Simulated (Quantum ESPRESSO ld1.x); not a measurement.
Input file for ld1.x (Quantum ESPRESSO 7.5):

```
 &input
    zed=90.0,
    iswitch=1,
    rel=1,
    lsd=1,
    dft='PW',
    config='[Rn] 5f0.5 6d1 7s1.5',
    verbosity='high',
    prefix='ld1',
    max_out_wfc=37,
    file_charge='ld1.rho',
 /
```

Output:

```
     Program LD1 v.7.5 starts

     --------------------------- All-electron run ----------------------------

     scalar relativistic calculation

     atomic number is 90.00
     dft =PW   lsd =1 sic =0 latt =0  beta=0.20 tr2=1.0E-14
     Exchange-correlation= PW
                           (   1   4   0   0   0   0   0)
     mesh =2139 r(mesh) =  99.90206 a.u. xmin = -8.00 dx = 0.00800
     1 Ry =  13.60569312 eV, c = 137.03599908

     n l     nl                  e(Ry)          e(Ha)          e(eV)
     1 0     1S 1( 1.00)   -8083.824957268   -4041.912478634-109986.0416286
     2 0     2S 1( 1.00)   -1499.371817721    -749.685908861 -20399.9928292
     2 1     2P 1( 3.00)   -1254.668801727    -627.334400863 -17070.6386873
     3 0     3S 1( 1.00)    -376.002393107    -188.001196553  -5115.7731741
     3 1     3P 1( 3.00)    -307.724567564    -153.862283782  -4186.8060327
     4 0     4S 1( 1.00)     -94.714661670     -47.357330835  -1288.6586209
     4 1     4P 1( 3.00)     -72.398382474     -36.199191237   -985.0301745
     3 2     3D 1( 5.00)    -246.557864845    -123.278932423  -3354.5906461
     5 0     5S 1( 1.00)     -21.155904655     -10.577952328   -287.8407465
     5 1     5P 1( 3.00)     -14.339411759      -7.169705880   -195.0976360
     4 2     4D 1( 5.00)     -49.302148916     -24.651074458   -670.7899085
     6 0     6S 1( 1.00)      -3.798898056      -1.899449028    -51.6866412
     5 2     5D 1( 5.00)      -7.032514632      -3.516257316    -95.6822360
     4 3     4F 1( 7.00)     -24.555184550     -12.277592275   -334.0903056
     6 1     6P 1( 3.00)      -2.154501401      -1.077250700    -29.3134849
     5 3     5F 1( 0.50)      -0.691657267      -0.345828633     -9.4104765
     6 2     6D 1( 1.00)      -0.667065720      -0.333532860     -9.0758915
     7 0     7S 1( 1.00)      -0.737246118      -0.368623059    -10.0307444
     1 0     1S 2( 1.00)   -8083.824663639   -4041.912331819-109986.0376336
     2 0     2S 2( 1.00)   -1499.370511193    -749.685255596 -20399.9750530
     2 1     2P 2( 3.00)   -1254.667681075    -627.333840538 -17070.6234400
     3 0     3S 2( 1.00)    -375.999183774    -187.999591887  -5115.7295089
     3 1     3P 2( 3.00)    -307.721273862    -153.860636931  -4186.7612196
     4 0     4S 2( 1.00)     -94.711508120     -47.355754060  -1288.6157147
     4 1     4P 2( 3.00)     -72.395362917     -36.197681459   -984.9890914
     3 2     3D 2( 5.00)    -246.554866115    -123.277433057  -3354.5498463
     5 0     5S 2( 1.00)     -21.143046081     -10.571523040   -287.6657967
     5 1     5P 2( 3.00)     -14.323411341      -7.161705670   -194.8799392
     4 2     4D 2( 5.00)     -49.298810324     -24.649405162   -670.7444846
     6 0     6S 2( 1.00)      -3.763261377      -1.881630689    -51.2017794
     5 2     5D 2( 5.00)      -7.012099340      -3.506049670    -95.4044718
     4 3     4F 2( 7.00)     -24.550977884     -12.275488942   -334.0330710
     6 1     6P 2( 3.00)      -2.110192018      -1.055096009    -28.7106250
     5 3     5F 2( 0.00)      -0.654925429      -0.327462714     -8.9107144
     6 2     6D 2( 0.00)      -0.612086411      -0.306043206     -8.3278599
     7 0     7S 2( 0.50)      -0.686305405      -0.343152702     -9.3376607

     final scf error:  9.9E-15 reached in  34 iterations

     Etot =  -52868.081970 Ry,  -26434.040985 Ha, -719306.899281 eV
     Total magnetization:    2.00 Bohr mag.

     Ekin =   61680.974926 Ry,   30840.487463 Ha,  839212.416367 eV
     Encl = -133385.814000 Ry,  -66692.907000 Ha,-1814806.452242 eV
     Eh   =   19717.000988 Ry,    9858.500494 Ha,  268263.464751 eV
     Exc  =    -880.243884 Ry,    -440.121942 Ha,  -11976.328157 eV

     normalization and overlap integrals

     s(1S/1S) =  1.000000  <r> =   0.0141  <r2> =    0.0003  r(max) =   0.0085
     s(1S/2S) = -0.051272
     s(1S/3S) = -0.022436
     s(1S/4S) = -0.011361
     s(1S/5S) = -0.005638
     s(1S/6S) = -0.002523
     s(1S/7S) = -0.000970
     s(2S/2S) =  1.000000  <r> =   0.0592  <r2> =    0.0042  r(max) =   0.0500
     s(2S/3S) = -0.014722
     s(2S/4S) = -0.007088
     s(2S/5S) = -0.003477
     s(2S/6S) = -0.001552
     s(2S/7S) = -0.000596
     s(2P/2P) =  1.000000  <r> =   0.0549  <r2> =    0.0037  r(max) =   0.0426
     s(2P/3P) = -0.011162
     s(2P/4P) = -0.005118
     s(2P/5P) = -0.002395
     s(2P/6P) = -0.000965
     s(3S/3S) =  1.000000  <r> =   0.1528  <r2> =    0.0267  r(max) =   0.1414
     s(3S/4S) = -0.005253
     s(3S/5S) = -0.002477
     s(3S/6S) = -0.001096
     s(3S/7S) = -0.000420
     s(3P/3P) =  1.000000  <r> =   0.1566  <r2> =    0.0285  r(max) =   0.1437
     s(3P/4P) = -0.004328
     s(3P/5P) = -0.001947
     s(3P/6P) = -0.000779
     s(4S/4S) =  1.000000  <r> =   0.3318  <r2> =    0.1242  r(max) =   0.3148
     s(4S/5S) = -0.001802
     s(4S/6S) = -0.000777
     s(4S/7S) = -0.000297
     s(4P/4P) =  1.000000  <r> =   0.3567  <r2> =    0.1445  r(max) =   0.3356
     s(4P/5P) = -0.001447
     s(4P/6P) = -0.000566
     s(3D/3D) =  1.000000  <r> =   0.1422  <r2> =    0.0236  r(max) =   0.1167
     s(3D/4D) = -0.003182
     s(3D/5D) = -0.001255
     s(3D/6D) = -0.000359
     s(5S/5S) =  1.000000  <r> =   0.6970  <r2> =    0.5430  r(max) =   0.6572
     s(5S/6S) = -0.000507
     s(5S/7S) = -0.000191
     s(5P/5P) =  1.000000  <r> =   0.7854  <r2> =    0.6922  r(max) =   0.7351
     s(5P/6P) = -0.000360
     s(4D/4D) =  1.000000  <r> =   0.3709  <r2> =    0.1583  r(max) =   0.3383
     s(4D/5D) = -0.001039
     s(4D/6D) = -0.000292
     s(6S/6S) =  1.000000  <r> =   1.5396  <r2> =    2.6464  r(max) =   1.4165
     s(6S/7S) = -0.000106
     s(5D/5D) =  1.000000  <r> =   0.9313  <r2> =    0.9854  r(max) =   0.8354
     s(5D/6D) = -0.000177
     s(4F/4F) =  1.000000  <r> =   0.3703  <r2> =    0.1611  r(max) =   0.2953
     s(4F/5F) = -0.000461
     s(6P/6P) =  1.000000  <r> =   1.8880  <r2> =    4.0054  r(max) =   1.6891
     s(5F/5F) =  1.000000  <r> =   1.6284  <r2> =    3.3088  r(max) =   1.1597
     s(6D/6D) =  1.000000  <r> =   2.9513  <r2> =   10.0158  r(max) =   2.4210
     s(7S/7S) =  1.000000  <r> =   3.7558  <r2> =   15.7210  r(max) =   3.3878
     s(1S/1S) =  1.000000  <r> =   0.0141  <r2> =    0.0003  r(max) =   0.0085
     s(1S/2S) = -0.051272
     s(1S/3S) = -0.022436
     s(1S/4S) = -0.011360
     s(1S/5S) = -0.005640
     s(1S/6S) = -0.002529
     s(1S/7S) = -0.000946
     s(2S/2S) =  1.000000  <r> =   0.0592  <r2> =    0.0042  r(max) =   0.0500
     s(2S/3S) = -0.014722
     s(2S/4S) = -0.007088
     s(2S/5S) = -0.003478
     s(2S/6S) = -0.001555
     s(2S/7S) = -0.000582
     s(2P/2P) =  1.000000  <r> =   0.0549  <r2> =    0.0037  r(max) =   0.0426
     s(2P/3P) = -0.011162
     s(2P/4P) = -0.005118
     s(2P/5P) = -0.002396
     s(2P/6P) = -0.000970
     s(3S/3S) =  1.000000  <r> =   0.1528  <r2> =    0.0267  r(max) =   0.1414
     s(3S/4S) = -0.005253
     s(3S/5S) = -0.002477
     s(3S/6S) = -0.001099
     s(3S/7S) = -0.000410
     s(3P/3P) =  1.000000  <r> =   0.1566  <r2> =    0.0285  r(max) =   0.1437
     s(3P/4P) = -0.004328
     s(3P/5P) = -0.001948
     s(3P/6P) = -0.000783
     s(4S/4S) =  1.000000  <r> =   0.3318  <r2> =    0.1242  r(max) =   0.3148
     s(4S/5S) = -0.001802
     s(4S/6S) = -0.000779
     s(4S/7S) = -0.000290
     s(4P/4P) =  1.000000  <r> =   0.3567  <r2> =    0.1445  r(max) =   0.3356
     s(4P/5P) = -0.001448
     s(4P/6P) = -0.000568
     s(3D/3D) =  1.000000  <r> =   0.1422  <r2> =    0.0236  r(max) =   0.1167
     s(3D/4D) = -0.003182
     s(3D/5D) = -0.001256
     s(3D/6D) = -0.000359
     s(5S/5S) =  1.000000  <r> =   0.6968  <r2> =    0.5427  r(max) =   0.6572
     s(5S/6S) = -0.000508
     s(5S/7S) = -0.000186
     s(5P/5P) =  1.000000  <r> =   0.7851  <r2> =    0.6918  r(max) =   0.7351
     s(5P/6P) = -0.000362
     s(4D/4D) =  1.000000  <r> =   0.3709  <r2> =    0.1583  r(max) =   0.3383
     s(4D/5D) = -0.001039
     s(4D/6D) = -0.000292
     s(6S/6S) =  1.000000  <r> =   1.5366  <r2> =    2.6353  r(max) =   1.4165
     s(6S/7S) = -0.000103
     s(5D/5D) =  1.000000  <r> =   0.9306  <r2> =    0.9840  r(max) =   0.8354
     s(5D/6D) = -0.000177
     s(4F/4F) =  1.000000  <r> =   0.3703  <r2> =    0.1611  r(max) =   0.2953
     s(4F/5F) = -0.000465
     s(6P/6P) =  1.000000  <r> =   1.8810  <r2> =    3.9753  r(max) =   1.6756
     s(5F/5F) =  1.000000  <r> =   1.6123  <r2> =    3.2408  r(max) =   1.1597
     s(6D/6D) =  1.000000  <r> =   2.9779  <r2> =   10.2550  r(max) =   2.4210
     s(7S/7S) =  1.000000  <r> =   3.8237  <r2> =   16.3330  r(max) =   3.4150

     ------------------------ End of All-electron run ------------------------
```

Run on one thread of a shared host, so times are rough (Intel(R) Xeon(R) Processor @ 2.60GHz): 1.1 s of CPU time, 1.6 s wall, 34 iterations on 2139 mesh points.
